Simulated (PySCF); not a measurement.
# Trend along the halogens: MPb molecules

PBE0 with double-zeta basis sets in PySCF, for the lowest determinant that a PBE0 search found; no spin–orbit coupling. De refers to high-spin ground-configuration atoms. A positive dipole means M(−)Pb(+).

```csv
M,basis,state (unpaired electrons),Re (Å),ωe (cm⁻¹),De (eV),μ (D)
F,def2-SVP,doublet (π ↑),2.065,550,4.30,3.46
Cl,def2-SVP,doublet (π ↑),2.490,324,3.69,3.58
Br,def2-SVP,doublet (π ↑),2.632,215,3.38,3.57
I,def2-SVP,doublet (π ↑),2.823,167,2.95,3.39
At,def2-SVP,doublet (π ↑),2.903,140,2.75,2.97
```

By what factor does the bond length vary along the series?

At PBE0 it runs from 2.065 Å (PbF) to 2.903 Å (AtPb), a factor of 1.41.

Down a group the atoms grow and get heavier, so bonds lengthen and wavenumbers fall; this series shows no clear exception.

Spin–orbit coupling is left out, which matters for elements this heavy, above all for dissociation energies. States were picked by a PBE0 search and need not be the measured ground states.
